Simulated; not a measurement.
Species: Zr. Configuration: [Kr] 4d2 5s2.

All-electron calculation, scalar-relativistic Kohn-Sham, LDA (Slater exchange, VWN5 correlation), spin-polarised, spherical densities, point nucleus; open shells are filled with parallel spins first (spin-orbit coupling, left out, can overturn this in heavy ions). Program: a radial shooting solver on a logarithmic mesh with Libxc functionals.

Energy parts (eV):
| part | energy |
|---|---|
| total | -97814.938 |
| kinetic | 100544.330 |
| electron-nucleus | -235638.114 |
| Hartree | 40270.764 |
| exchange-correlation | -2991.919 |

Orbitals (lengths in bohr, moments of r in powers of bohr; <r^-3> diverges for s and p1/2; r(max) is where P^2 peaks):
| orbital | occ. | eigenvalue (eV) | <r^-3> | r(max) | <r^4> | <1/r> |
|---|---|---|---|---|---|---|
| 1s up | 1 | -17798.97 | - | 0.02417 | 8.905e-06 | 41.21 |
| 1s down | 1 | -17798.97 | - | 0.02417 | 8.905e-06 | 41.21 |
| 2s up | 1 | -2466.719 | - | 0.1371 | 0.001681 | 9.237 |
| 2s down | 1 | -2466.578 | - | 0.1371 | 0.001681 | 9.238 |
| 2p up | 3 | -2201.456 | 2151 | 0.1095 | 0.001205 | 9.008 |
| 2p down | 3 | -2201.348 | 2151 | 0.1095 | 0.001205 | 9.008 |
| 3s up | 1 | -403.5503 | - | 0.4087 | 0.09137 | 3.135 |
| 3s down | 1 | -403.4472 | - | 0.4087 | 0.09131 | 3.135 |
| 3p up | 3 | -317.1570 | 346.3 | 0.4025 | 0.1027 | 2.979 |
| 3p down | 3 | -317.0449 | 346.3 | 0.4025 | 0.1026 | 2.979 |
| 3d up | 5 | -174.8835 | 45.06 | 0.3466 | 0.1223 | 2.739 |
| 3d down | 5 | -174.7304 | 45.07 | 0.3467 | 0.1219 | 2.740 |
| 4s up | 1 | -54.8303 | - | 1.076 | 4.286 | 1.118 |
| 4s down | 1 | -53.9465 | - | 1.074 | 4.230 | 1.123 |
| 4p up | 3 | -32.8764 | 45.54 | 1.179 | 7.572 | 0.9774 |
| 4p down | 3 | -31.8759 | 46.13 | 1.175 | 7.482 | 0.9823 |
| 4d up | 2 | -4.1531 | 2.436 | 1.613 | 89.41 | 0.6018 |
| 4d down | 0 | -3.1086 | 2.344 | 1.608 | 120.6 | 0.5865 |
| 5s up | 1 | -4.8443 | - | 3.081 | 362.8 | 0.3533 |
| 5s down | 1 | -4.2268 | - | 3.176 | 440.0 | 0.3370 |

The highest occupied level is 4d up at -4.153 eV. The density falls to 0.001 e/bohr^3 at r = 5.06 bohr. Summed over all electrons, <r^2> = 65.21 bohr^2, which gives a Langevin (diamagnetic) susceptibility term of -51.6 x 10^-6 cm^3/mol. For comparison, the ionisation energy in NIST's Atomic Spectra Database is 6.634 eV (measured). In exact Kohn-Sham theory the highest level is minus the ionisation energy, but local and semilocal functionals leave it too shallow, through self-interaction and a potential that decays too fast; potentials with the right tail come closer.

Timing: the calculation behind this took 0.26 s on one thread (processor not recorded).
